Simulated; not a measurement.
`C[S][Sn][F]` + `CC` → `C[CH2][Sn][F]` + CH₃SH at 700 K and 1 bar (formal exchange of groups at the Sn–S bond).

Isolated molecules relaxed with PBE0-D4/def2-TZVP; ΔE leaves out vibrations. CCSD(T)/CBS adds triple-zeta CCSD(T) − MP2 to the extrapolated MP2 energy (def2 sets, frozen cores). This one scheme is used for every species. Elements past krypton have def2 core potentials. For Sn outer-core shells are correlated without core-valence functions, which leaves a few kJ/mol of doubt a bond. One conformer a species, not always the lowest.

```
        species  CCSD(T)/CBS energy (Eh)  H − E (kJ/mol)  S (J/(mol·K))
  `C[S][Sn][F]`               -751.53065           166.4          428.8
           `CC`                -79.71954           238.1          289.3
`C[CH2][Sn][F]`               -392.96747           236.7          440.6
          CH₃SH               -438.22835           160.2          309.0
```

H − E and S are ideal-gas, rigid-rotor, harmonic terms from PBE0-D4/def2-TZVP, for one conformer and one mirror image of each species. 1 Eh = 2625.50 kJ/mol, R = 8.31446 J/(mol·K).

Q: By hand: ΔE, ΔH, ΔS and ΔG.

A: ΔE = (-392.96747) + (-438.22835) − (-751.53065) − (-79.71954) = 0.05437 Eh = 142.7 kJ/mol. Δ(H − E) = 236.7 + 160.2 − 166.4 − 238.1 = -7.6, so ΔH = 135.1 kJ/mol. ΔS = 440.6 + 309.0 − 428.8 − 289.3 = 31.5 J/(mol·K). ΔG = 135.1 − 700 × (31.5)/1000 = 113.0 kJ/mol.

Q: By hand: the equilibrium constant, and the temperature at which ΔG would vanish if ΔH and ΔS stayed fixed.

A: log₁₀ K = −ΔG/(RT ln 10) = -8.4. ΔG = 0 at ΔH/ΔS = 4289 K, far beyond where these terms or the molecules hold.

ΔH outweighs TΔS. A doubt of 5 kJ/mol in ΔE shifts log₁₀ K by 0.4 here. Other conformers and mirror images would add mixing entropy, several J/(mol·K) or more a flexible species. Modes under 60 cm⁻¹, often nearly free rotors, make the harmonic entropy too high. These are equilibria of isolated gas molecules and say nothing of rates. Largest T1 diagnostic: 0.016 (customary marks: 0.02 for closed shells, 0.045 for open ones).

Wall times of runs on species here (6 to 9 atoms): PBE0-D4/def2-TZVP relaxation (4 runs), 2.7 to 45 s each; PBE0-D4/def2-TZVP vibrational analysis (4 runs), 7.5 s to 2.3 min each. They ran on 2 to 4 threads of Arm Neoverse V1 or Intel Xeon 6975P-C (where recorded). Some hosts were shared, and the program was a development build.
